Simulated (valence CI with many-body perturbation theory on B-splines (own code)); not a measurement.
Values are calculated unless marked as measured or tabulated.
A CI+MBPT run for Bh43+

Level of theory: configuration interaction combined with many-body perturbation theory (CI+MBPT): four valence electrons over a frozen Dirac-Fock core [Kr] 4d10 4f14, radial functions for each j: 6 s, 6 p, 5 d, 3 f, 1 g, with the one-electron correlation potential Σ1 (screened to all orders), the two-electron term Σ2, the three-electron term Σ3, Breit, model QED; selected single and double excitations, second order for the rest, scaled by the run's own slope (own B-spline code, finite nucleus).

Command, and the settings that its task file holds:

```sh
python run_cv.py task.json out
```

```
atom Bh  Z=107  mass_number=270  rms_radius_fm=5.9733
core [Kr] 4d10 4f14
valence 5s2 5p2
avg = 1
basis = S
breit = 1
cap = 10000
capref = 1200
cscale = 1
de = 0.0
dress = 0
eps = 2e-08
extrap = 1
h = 0.27
hh = 1
l2 = 3
lcore = 6
maxit = 60
n2 = 5
natural = 1
nlev = 21
nno = [3, 3, 3, 2, 1]
nroot = 26
nsp = [3, 3, 2, 1, 0]
pt2 = 1
qed = 1
rpa = 1
s1 = 1
s2 = 0.8
s3 = 1
screen = 1
tol = 2e-05
whole = 1
```

It took 66 s on 1 thread of Arm Neoverse V1 (shared host).

Log. The first blocks belong to the next ion, which gives the ionisation energy. Fields: 2J, parity (1 odd), roots, reference size, generating configurations, candidates as configurations/state functions, variational space P, stored matrix elements, Davidson steps; e2 is the range of second-order energies in hartree. The first line gives the box (bohr), its intervals, the orbitals and the steps of their self-consistent field. Window is the range of levels sought, series limit the energy at which the first omitted orbital would enter, core excitation an estimate of the first excitation out of the core, left out the lowest levels not solved, and shifts from estimates the range by which levels moved from their first estimate, all in cm⁻¹.

```
rmax 3.4 intervals 57 orbitals 36 references ['5s2 5p2', '5s 5p3', '5s2 5p 5d', '5s2 5p 5f', '5s 5p2 5d'] scf 4 t 1.4
2J=1 par=1 roots 2 ref 34 generators 3 cand 896/1311 P 560/821 nnz 0 it 0
2J=1 par=1 roots 2 ref 34 generators 8 cand 810/1226 P 673/982 nnz 0 it 0
   second order: generators 13 cand 1283/1918 e2 -0.00000 -0.00000
reference levels 492, estimated 13, window 2664042 1/cm; series limit 6208211, core excitation 3330052
2J=0 par=0 roots 2 ref 27 generators 5 cand 1835/2941 P 799/1124 nnz 0 it 0
2J=0 par=0 roots 2 ref 27 generators 8 cand 2381/3982 P 1086/1580 nnz 0 it 4
   second order: generators 12 cand 3926/7294 e2 -0.00002 -0.00001
2J=2 par=0 roots 2 ref 45 generators 3 cand 1255/4672 P 1000/2983 nnz 1.3e+06 it 3
2J=2 par=0 roots 2 ref 45 generators 9 cand 3381/15538 P 1254/3821 nnz 1.9e+06 it 4
   second order: generators 14 cand 4276/19600 e2 -0.00002 -0.00001
2J=4 par=0 roots 2 ref 63 generators 5 cand 2185/11572 P 1135/3577 nnz 1.8e+06 it 4
2J=4 par=0 roots 2 ref 63 generators 11 cand 2962/16165 P 1354/4502 nnz 2.5e+06 it 4
   second order: generators 21 cand 4716/30283 e2 -0.00003 -0.00002
2J=4 par=1 roots 2 ref 71 generators 4 cand 1956/8100 P 1058/3596 nnz 1.7e+06 it 4
2J=4 par=1 roots 2 ref 71 generators 10 cand 3259/17974 P 1451/5001 nnz 2.9e+06 it 5
   second order: generators 15 cand 3802/23030 e2 -0.00002 -0.00002
2J=2 par=1 roots 2 ref 60 generators 3 cand 1155/3560 P 1124/3075 nnz 1.3e+06 it 4
2J=2 par=1 roots 2 ref 60 generators 11 cand 3558/16130 P 1406/4046 nnz 1.9e+06 it 5
   second order: generators 18 cand 5060/24435 e2 -0.00002 -0.00002
left out: unestimated 3894971, estimated 3135682, shifts from estimates -6 to 11
operators 5.8
```

The Davidson iterations converged.

No measured spectrum was set against this ion. As an estimate, large intervals hold to a few tenths of a per cent, small ones and those within an open d or f shell to about a per cent. The list stops below the first excitations out of the core. The start configuration was taken from a lighter ion of the sequence.

* Valence energy: -295.3604 hartree
* Ionisation energy: 1886.6 eV
* Reference configurations for the orbitals: 5s2 5p2, 5s 5p3, 5s2 5p 5d, 5s2 5p 5f, 5s 5p2 5d
* Radial orbitals: 36
* Box radius: 3.394 bohr
* Largest variational space: 5001
* Lowest levels: (5s^2 5p1/2^2) J=0 0, (5s^2 5p1/2 5p3/2) J=1 1561600, (5s^2 5p1/2 5p3/2) J=2 1588400, (5s 5p1/2^2 5p3/2) J=2 2371300, (5s 5p1/2^2 5p3/2) J=1 2462300 cm⁻¹

Levels are named by their leading jj configuration (3d3/2^4 stands for four electrons in 3d with j = 3/2), which in mixed levels can hold well under half, so a name can repeat and another be missing.
